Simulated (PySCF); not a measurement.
How methods differ on the ionisation energy of Ds⁹⁹⁺

Ds⁹⁹⁺ [Ne] 3s1 (2S) → Ds¹⁰⁰⁺ [Ne] (1S), as a difference of total energies. All numbers are calculated (PySCF 2.14, the spin-free X2C one-electron Hamiltonian (Gaussian nucleus), in an even-tempered Gaussian basis (16 s from 44 bohr⁻², ratio 2.5; 13 p from 57 bohr⁻², ratio 2.5; 4 d from 200 bohr⁻², ratio 2.7; 4 f from 310 bohr⁻², ratio 2.7)). Correlated levels: outer shells: 1s2 frozen; virtual orbitals above 40 to 60 times the deepest correlated orbital energy dropped. The calculations carry no spin-orbit coupling.

| method | ionisation energy (eV) |
| --- | --- |
| UHF | 19414.0 |
| MP2 (outer shells) | 19415.1 |
| SCS-MP2 (outer shells) | 19414.9 |
| CCSD (outer shells) | 19415.1 |
| CCSD(T) (outer shells) | 19415.1 |

Breit and QED terms and the two-electron picture change are absent.

For comparison: 19400 ± 500 eV (theoretical estimate listed by NIST; NIST Atomic Spectra Database, ionization energies).
